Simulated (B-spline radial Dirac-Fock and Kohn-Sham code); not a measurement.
## Form factor and incoherent scattering function of Ra¹⁷⁺

System: radium as Ra¹⁷⁺ in the configuration [Xe] 4f14 5d3.

The computed values come from a radial finite-basis atomic code: relativistic Hartree-Fock (Dirac-Fock) wave functions, averaged over the configuration. f₀ is the Fourier transform of the spherical electron density, S the Waller-Hartree incoherent function, and s = sin θ/λ.

| s (Å⁻¹) | f₀ | S |
| --- | --- | --- |
| 0 | 71.000 | 0.000 |
| 0.05 | 70.752 | 0.214 |
| 0.1 | 70.020 | 0.838 |
| 0.15 | 68.835 | 1.818 |
| 0.2 | 67.249 | 3.079 |
| 0.25 | 65.325 | 4.538 |
| 0.3 | 63.136 | 6.115 |
| 0.35 | 60.758 | 7.747 |
| 0.4 | 58.264 | 9.389 |
| 0.45 | 55.721 | 11.014 |
| 0.5 | 53.185 | 12.610 |
| 0.6 | 48.311 | 15.699 |
| 0.7 | 43.870 | 18.632 |
| 0.8 | 39.934 | 21.374 |
| 0.9 | 36.479 | 23.883 |
| 1 | 33.435 | 26.150 |
| 1.1 | 30.730 | 28.205 |
| 1.2 | 28.308 | 30.092 |
| 1.4 | 24.189 | 33.528 |
| 1.6 | 20.936 | 36.657 |
| 1.8 | 18.457 | 39.548 |
| 2 | 16.618 | 42.228 |
| 2.5 | 13.696 | 47.956 |
| 3 | 11.613 | 52.206 |
| 3.5 | 9.696 | 55.277 |
| 4 | 8.031 | 57.600 |
| 5 | 5.864 | 60.980 |
| 6 | 4.841 | 63.327 |

f₀ starts at the number of electrons, 71, and has fallen to half at s ≈ 0.93 Å⁻¹. The sum of ⟨r²⟩ over the electrons is 13.50 bohr².
